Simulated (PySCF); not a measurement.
# Circular dichroism: `CO[C@H]1C[C@@H](C)[S@@]1=O`, C5H10O2S

Geometry:
| atom | x (Å) | y (Å) | z (Å) |
| --- | --- | --- | --- |
| C1 | 2.877 | -0.203 | 0.399 |
| O2 | 1.819 | -0.804 | -0.311 |
| C3 | 0.839 | 0.092 | -0.687 |
| C4 | -0.390 | -0.546 | -1.317 |
| C5 | -1.429 | 0.333 | -0.624 |
| C6 | -2.679 | -0.344 | -0.117 |
| S7 | -0.209 | 0.831 | 0.718 |
| O8 | -0.036 | 2.285 | 0.703 |
| H9 | 2.508 | 0.277 | 1.313 |
| H10 | 3.385 | 0.550 | -0.214 |
| H11 | 3.573 | -0.999 | 0.653 |
| H12 | 1.238 | 0.950 | -1.245 |
| H13 | -0.462 | -1.580 | -0.981 |
| H14 | -0.410 | -0.528 | -2.406 |
| H15 | -1.654 | 1.236 | -1.192 |
| H16 | -2.421 | -1.191 | 0.516 |
| H17 | -3.280 | -0.707 | -0.949 |
| H18 | -3.279 | 0.353 | 0.464 |

Computed, not measured: TDDFT CAM-B3LYP/def2-SVPD circular dichroism and optical rotation, one conformer, gas phase in PySCF. Geometry: GFN2-xTB.

The molecule is flexible and this is one conformer; a measurement averages over conformers.

Task: What are the CIP labels of the stereocentres?

Result: C3 R, C5 R, S7 S.

Task: List the lowest 8 singlet excitations with oscillator and rotatory strengths.

Result: Rotatory strengths R in 10⁻⁴⁰ esu² cm², velocity form and length form (origin at the centre of mass); f in length form.
| state | E (eV) | λ (nm) | f | R (velocity) | R (length) | main |
| --- | --- | --- | --- | --- | --- | --- |
| 1 | 5.19 | 239 | 0.044 | +0.1 | +2.4 | HOMO→LUMO 0.83, HOMO→LUMO+4 0.09 |
| 2 | 5.53 | 224 | 0.004 | -9.4 | -11.3 | HOMO→LUMO+1 0.66, HOMO→LUMO+2 0.09 |
| 3 | 6.11 | 203 | 0.009 | -10.9 | -9.3 | HOMO−1→LUMO 0.44, HOMO−1→LUMO+1 0.34 |
| 4 | 6.44 | 193 | 0.022 | +5.2 | +4.8 | HOMO−1→LUMO+1 0.33, HOMO−1→LUMO 0.29 |
| 5 | 6.54 | 189 | 0.027 | +13.5 | +14.9 | HOMO→LUMO+2 0.55, HOMO→LUMO+3 0.14 |
| 6 | 6.77 | 183 | 0.072 | -6.8 | -7.6 | HOMO→LUMO+3 0.79, HOMO→LUMO+2 0.15 |
| 7 | 7.10 | 175 | 0.005 | +12.5 | +12.4 | HOMO→LUMO+4 0.32, HOMO−1→LUMO+2 0.29 |
| 8 | 7.32 | 169 | 0.0003 | +1.1 | +1.9 | HOMO→LUMO+4 0.33, HOMO−1→LUMO+2 0.25 |

Among the states computed, the strongest CD band (largest |R|) is state 5. The largest dissymmetry factor in size, g = 4R/(D+G), with D and G the electric and magnetic dipole strengths, is +0.13 for state 8 (velocity form, f = 0.0001), among bands with |R| over 0.5. The mirror image has the same energies and oscillator strengths and all R with the opposite sign.

Timing: the PySCF run behind this (18 atoms in its input) took 2.3 min (wall time) on one thread of Intel Xeon Platinum 8259CL, with a peak memory of 1.1 GiB. The host was shared with other jobs.
